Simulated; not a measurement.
Correlation energies from several functionals, in hartree. Species: Mc [Rn] 5f14 6d10 7s2 7p3; Zr28+ [Ne] 3s2. Calculated with a radial shooting solver on a logarithmic mesh with Libxc functionals: non-relativistic Kohn-Sham, exchange-only B88, spin-polarised, spherical densities, point nucleus. Every spin shell is full or empty, so the densities are truly spherical. Functionals are evaluated on that one density, not self-consistently.

functional       Mc     Zr28+
PW92        -12.515   -1.4039
VWN5        -12.562   -1.4092
PZ          -12.532   -1.4069
Wigner      -6.1762  -0.66288
Chachiyo    -12.392   -1.3923
LYP         -6.3885  -0.59806
PW91        -8.1333  -0.60142
TPSS        -7.6069  -0.50384
revTPSS     -7.6597  -0.51118
SCAN        -7.6669  -0.51806
r2SCAN      -7.6688  -0.52362
Tao-Mo      -7.4816  -0.46119

Cost: of two timed runs behind this, the shorter took 0.07 s of wall time and the longer 0.26 s, on one thread (processor not recorded).
